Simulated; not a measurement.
Results of a calculation; reference values are marked as such.
All-electron atom: Ho III in [Xe] 4f10.5 6p0.5 (fractional occupations, a model configuration).

Code: a radial shooting solver on a logarithmic mesh with Libxc functionals. Model: scalar-relativistic Kohn-Sham, LDA (Slater exchange, Perdew-Zunger correlation), spin-unpolarised, spherical densities, finite nucleus; Fermi nuclear charge, rms radius 5.2022 fm.

Energy parts (Ry):
total: -25212.4874
kinetic: 27255.1915
electron-nucleus: -61706.4331
Hartree: 9761.8704
exchange-correlation: -523.1161

Orbitals (lengths in bohr, moments of r in powers of bohr):
orbital  occ.  eigenvalue (Ry)      <r>   <1/r>
1s          2        -4075.978  0.02076   75.97
2s          2        -683.0889  0.08816   17.67
2p          6        -605.6751  0.07809   16.38
3s          2        -153.6619   0.2301   6.508
3p          6        -129.9964   0.2290   6.094
3d         10        -99.87543   0.2079   5.780
4s          2        -31.47113   0.5190   2.752
4p          6        -23.67317   0.5501   2.521
4d         10        -13.12972   0.5960   2.225
5s          2         -5.05676    1.264   1.050
5p          6         -3.21500    1.486  0.8784
4f       10.5         -1.65564   0.8123   1.635
6s          0         -1.20868    3.262  0.3888
5d          0         -1.17578    2.322  0.5524
6p        0.5         -0.86288    4.026  0.3134
7p          0         -0.39182    7.780  0.1698
5f          0         -0.35936    6.192  0.1913

The highest occupied level is 6p at -11.740 eV. The configuration is held as typed, so some empty levels lie below it. The density falls to 0.001 e/bohr^3 at r = 3.89 bohr. Summed over all electrons, <r^2> = 44.77 bohr^2, which gives a Langevin (diamagnetic) susceptibility term of -35.5 x 10^-6 cm^3/mol.

Time and hardware: the calculation behind this took 0.18 s on one thread (processor not recorded).
